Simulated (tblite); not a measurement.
C5H8NO (doublet state).
Numbering: `[NH2:1][C:2]1[CH2:3][CH2:4][C:5](=[O:6])[CH2:7]1` (hydrogens: H8, H9 on N1; H10, H11 on C3; H12, H13 on C4; H14, H15 on C7)

Geometry (GFN2-xTB, Å), atoms numbered from 1 in this order:
```xyz
15
C5H8NO angstrom
N      2.098   -0.152    0.128
C      0.788   -0.274   -0.362
C     -0.193   -1.139    0.371
C     -1.352   -0.203    0.734
C     -1.259    0.967   -0.221
O     -2.114    1.792   -0.405
C      0.099    0.937   -0.901
H      2.509   -1.031    0.410
H      2.711    0.372   -0.482
H      0.256   -1.608    1.248
H     -0.563   -1.940   -0.280
H     -2.335   -0.671    0.686
H     -1.226    0.200    1.742
H     -0.067    0.890   -1.985
H      0.642    1.866   -0.706
```

Computed geometry: GFN2-xTB, gas phase. This method treats the open shell by occupation alone, without spin polarisation.

Masses are those of the commonest isotopes; rigid-rotor values at the optimised geometry. The values belong to one conformer with, in the numbering `[NH2:1][C:2]1[CH2:3][CH2:4][C:5](=[O:6])[CH2:7]1`, H–N1–C2–C3 45° and 174°, N1–C2–C3–C4 122°, C2–C3–C4–C5 21°, C3–C4–C5–O6 167°, C4–C5–C7–C2 1°.

**Question.** Give the principal moments of inertia and the rotational constants in cm⁻¹.

**Answer.** Ia = 93.55, Ib = 242.86, Ic = 311.66 u·Å²; 505379 MHz·u·Å²/I gives 5402, 2081 and 1622 MHz, that is A = 0.18019, B = 0.06941, C = 0.05409 cm⁻¹.

**Question.** What kind of rotor is it?

**Answer.** An asymmetric top. Ray's parameter κ = (2B − A − C)/(A − C) = -0.757; −1 is the prolate and +1 the oblate limit.

**Question.** Is it planar, by Δ = Ic − Ia − Ib?

**Answer.** Not planar: Δ = Ic − Ia − Ib = -24.75 u·Å². For a rigid frame Δ = −2 Σ m c², so Σ m c² = 12.38 u·Å² lies off the ab plane: 5.65 from hydrogen and 6.73 from heavier atoms. The atom farthest from that plane is 1.33 Å away.

**Question.** Give the other two planar moments, Paa and Pbb, and the rms extents of the mass along the axes.

**Answer.** Paa = Σ m a² = (Ib + Ic − Ia)/2 = 230.49 and Pbb = Σ m b² = (Ia + Ic − Ib)/2 = 81.18 u·Å². With the mass M = 98.06 u, the rms extents √(P/M) along a, b and c are 1.53, 0.91, 0.36 Å.

For this open shell read J as N, the rotation without spin; fine and hyperfine splittings come on top. Its GFN2-xTB frequencies are all real (lowest 29 cm⁻¹). Constants of a rigid frame at the computed geometry: no zero-point averaging, no centrifugal distortion.

Time: 0.49 s. Hardware: one thread of an Arm Neoverse V1, shared host with 32 logical CPUs at a one-minute load of 7.2. This is the geometry optimisation.
